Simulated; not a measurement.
Harmonic frequencies (cm⁻¹) at PBE0-D4/def2-TZVP from the program: 116, 211, 262, 288, 470, 820, 881, 1058, 1120, 1166, 1191, 1196, 1244, 1298, 1389, 1424, 1471, 1474, 1480, 1492, 1499, 1522, 2967, 2986, 2994, 3032, 3058, 3134, 3137, 3139.

Each molecule was computed in one conformer, which needn't be the lowest.

Problem. Which molecule is it?
A. `CCCO`
B. `C=COCC`
C. `C=COB(O)O`
D. `CCOC`

Solution. D.

Wall-clock times of runs on species here: PBE0-D4/def2-TZVP vibrational analysis (4 runs), 2.4 to 5.2 min each. They ran on 2 to 4 threads of Arm Neoverse V1 (where recorded). Some shared hosts; development build.
